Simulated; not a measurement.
Reactions of `[CH3][Mg][CH3]`.

Calculated with an electronic-structure code (gas phase, PBE0-D4/def2-TZVP geometries, no zero-point term in ΔE). CCSD(T)/CBS is the MP2 limit (def2-TZVPP, def2-QZVPP) plus CCSD(T) − MP2 in def2-TZVPP, frozen cores. This one scheme is used for every species, atoms too. DFT in def2-TZVPP. B3LYP here is the variant with VWN-RPA as its local correlation; programs differ in this. No spin–orbit coupling; open shells (•) take unrestricted orbitals. Elements past krypton have def2 core potentials. Bonds to Au, Br, Mg, Se are less sure, by a few kJ/mol each and by 10 to 20 or more in all where they break to atoms, as the def2 sets lack core-valence functions. Scalar relativity is left out up to krypton. One conformer a species, not always the lowest.

```csv
reaction,CCSD(T)/CBS(def2) (eV)
`[CH3][Mg][CH3]` + `S[SiH2][SeH]` → `C[Se][SiH2]S` + `[CH3][MgH]`,0.35
`[CH3][Mg][CH3]` + `[OH][Au]` → `C[O][Au]` + `[CH3][MgH]`,?
`[CH3][Mg][CH3]` + `CNC` → `[CH3][Mg][N](C)C` + CH₄,-0.69
`[CH3][Mg][CH3]` → `[CH2][Mg][CH3]`• + H•,?
`[CH3][Mg][CH3]` + H–F → `[CH3][Mg][F]` + CH₄,-2.10
`[CH3][Mg][CH3]` + HBr → `[CH3][Mg][Br]` + CH₄,-2.44
```

Fill in the missing values. (An estimate is asked.)

The calculation gave: `[CH3][Mg][CH3]` + `[OH][Au]` → `C[O][Au]` + `[CH3][MgH]`: +0.96 eV; `[CH3][Mg][CH3]` → `[CH2][Mg][CH3]`• + H•: +4.60 eV.

Largest T1 diagnostic: 0.033, for `C[O][Au]`, so its coupled-cluster energy is less sure.

Wall times of runs on species here (2 to 14 atoms): PBE0-D4/def2-TZVPP single point (14 runs), 0.15 to 5.5 s each; MP2/def2-QZVPP single point (8 runs), 4.8 to 45 s each. They ran on 2 to 4 threads of various AMD EPYC, Arm Neoverse and Intel Xeon processors (where recorded). Some hosts were shared, so the times are rough. The program was a development build.
